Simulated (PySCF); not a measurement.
# Computed vibrations of Dy(CN)3

Dy(CN)3 (singlet in the valence; each metal's 4f electrons, 9 of them, lie in its core potential, out of spins and levels). PySCF 2.14.0, RKS PBE0, Dy lcecp-1-SVP with ECP55, C def2-SVP, N def2-SVP; non-relativistic Hamiltonian with scalar-relativistic core potentials where named; density fitting; no spin-orbit coupling. Central differences of gradients.

```xyz
7

Dy    0.0000    0.0000    0.0000
C     2.3455    0.0000    0.0000
N     3.5119    0.0000    0.0000
C    -1.1727    2.0312    0.0000
N    -1.7560    3.0414    0.0000
C    -1.1727   -2.0312    0.0000
N    -1.7559   -3.0414    0.0000
```

Run from Python with OMP_NUM_THREADS=2. Where DIIS fails, smearing, a level shift and second-order steps follow.
It took 43 s on 2 threads of Intel(R) Xeon(R) Platinum 8488C (Sapphire Rapids), with other jobs on the host.

**Question.** What are the harmonic wavenumbers and infrared intensities?

**Answer.** Modes are labelled in D3h; negative numbers are unstable modes, those under 60 cm⁻¹ near the noise; a finer grid moves soft modes by up to 10 cm⁻¹.
```json
{"cm⁻¹": "-10", "km/mol": "–", "symmetry": "a2''"}
{"cm⁻¹": "49", "km/mol": "9.2", "symmetry": "e'"}
{"cm⁻¹": "49", "km/mol": "9.2", "symmetry": "e'"}
{"cm⁻¹": "116", "km/mol": "10.4", "symmetry": "a2''"}
{"cm⁻¹": "130", "km/mol": "0.0", "symmetry": "e''"}
{"cm⁻¹": "130", "km/mol": "0.0", "symmetry": "e''"}
{"cm⁻¹": "144", "km/mol": "0.0", "symmetry": "a2'"}
{"cm⁻¹": "218", "km/mol": "0.2", "symmetry": "e'"}
{"cm⁻¹": "218", "km/mol": "0.2", "symmetry": "e'"}
{"cm⁻¹": "350", "km/mol": "0.0", "symmetry": "a1'"}
{"cm⁻¹": "371", "km/mol": "133.7", "symmetry": "e'"}
{"cm⁻¹": "371", "km/mol": "133.7", "symmetry": "e'"}
{"cm⁻¹": "2284", "km/mol": "130.0", "symmetry": "e'"}
{"cm⁻¹": "2284", "km/mol": "130.0", "symmetry": "e'"}
{"cm⁻¹": "2287", "km/mol": "0.0", "symmetry": "a1'"}
```

**Question.** Is this a minimum?

**Answer.** Yes, within the noise of the softest modes. 

An lcecp potential fixes the number of 4f electrons, so in runs with it no electron can move into or out of that shell.
